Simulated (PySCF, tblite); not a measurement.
Isomers of C6H8O2SSi, one GFN2-xTB conformer each. Single-point energies are computed at PBE0/pcSseg-1 (PySCF, gas phase, no added dispersion term), electronic only.

| SMILES | GFN2-xTB relative energy (kJ/mol) |
| --- | --- |
| c1coc([C@@H]2CO[SiH2]S2)c1 | 0.0 |
| C=C(C)[SiH2]SC(=C=O)C=O | 352.9 |
| O=C(C[SiH2]O)c1cccs1 | 111.3 |

Conformers: `[cH:1]1[cH:2][o:3][c:4]([C@@H:5]2[CH2:6][O:7][SiH2:8][S:9]2)[cH:10]1` with O3–C4–C5–C6 51°, C4–C5–C6–O7 -77°, C5–C6–O7–Si8 -28°, C6–O7–Si8–S9 1°, O7–Si8–S9–C5 20°; `[CH2:1]=[C:2]([CH3:3])[SiH2:4][S:5][C:6](=[C:7]=[O:8])[CH:9]=[O:10]` with C1–C2–Si4–S5 152°, C2–Si4–S5–C6 -65°, Si4–S5–C6–C7 171°, S5–C6–C9–O10 1°; `[O:1]=[C:2]([CH2:3][SiH2:4][OH:5])[c:6]1[cH:7][cH:8][cH:9][s:10]1` with O1–C2–C3–Si4 -67°, C2–C3–Si4–O5 43°, C3–Si4–O5–H -11°, O1–C2–C6–C7 -3°.

Question: What does PBE0/pcSseg-1 give for the same structures?

Answer: 
```json
{"SMILES": "O=C(C[SiH2]O)c1cccs1", "PBE0/pcSseg-1 E (Eh)": "-1070.85584", "PBE0/pcSseg-1 (kJ/mol)": "0.0", "GFN2-xTB (kJ/mol)": "111.3", "point group": "C1"}
{"SMILES": "c1coc([C@@H]2CO[SiH2]S2)c1", "PBE0/pcSseg-1 E (Eh)": "-1070.84488", "PBE0/pcSseg-1 (kJ/mol)": "28.8", "GFN2-xTB (kJ/mol)": "0.0", "point group": "C1"}
{"SMILES": "C=C(C)[SiH2]SC(=C=O)C=O", "PBE0/pcSseg-1 E (Eh)": "-1070.77377", "PBE0/pcSseg-1 (kJ/mol)": "215.5", "GFN2-xTB (kJ/mol)": "352.9", "point group": "C1"}
```

GFN2-xTB puts c1coc([C@@H]2CO[SiH2]S2)c1 lowest instead; measured from each level's own lowest isomer, the values differ by up to 137.4 kJ/mol (C=C(C)[SiH2]SC(=C=O)C=O: 352.9 against 215.5). As drawn, the lowest has an aromatic ring, an O–H bond and an Si–O bond, which the highest lacks; the highest has cumulated double bonds and a C=C bond outside aromatic rings, which the lowest lacks.

Question: Which frontier levels, dipoles and rotational constants go with these structures?

Answer: 
```csv
SMILES,"HOMO (eV, PBE0/pcSseg-1)",LUMO (eV),dipole (D),"A, B, C (MHz)"
O=C(C[SiH2]O)c1cccs1,-7.48,-2.11,3.88,"2172, 590.0, 514.1"
c1coc([C@@H]2CO[SiH2]S2)c1,-6.41,-0.28,1.49,"1988, 764.3, 718.0"
C=C(C)[SiH2]SC(=C=O)C=O,-6.63,-2.47,2.41,"1751, 617.7, 593.6"
```

Question: What happens when harmonic zero-point energies from GFN2-xTB frequencies are added?

Answer: 
| SMILES | ZPE (kJ/mol) | electronic (kJ/mol) | with ZPE (kJ/mol) |
| --- | --- | --- | --- |
| O=C(C[SiH2]O)c1cccs1 | 321.4 | 0.0 | 0.0 |
| c1coc([C@@H]2CO[SiH2]S2)c1 | 333.5 | 28.8 | 40.9 |
| C=C(C)[SiH2]SC(=C=O)C=O | 316.1 | 215.5 | 210.2 |

The zero-point energies span 17.4 kJ/mol. The order is unchanged.

Wall time of the runs with 18 atoms in the input: PBE0/pcSseg-1 NMR shielding in PySCF (3 runs), 61 to 94 s each. They ran on one thread of Arm Neoverse N1 or Arm Neoverse V1. The hosts were shared, so the times are rough.
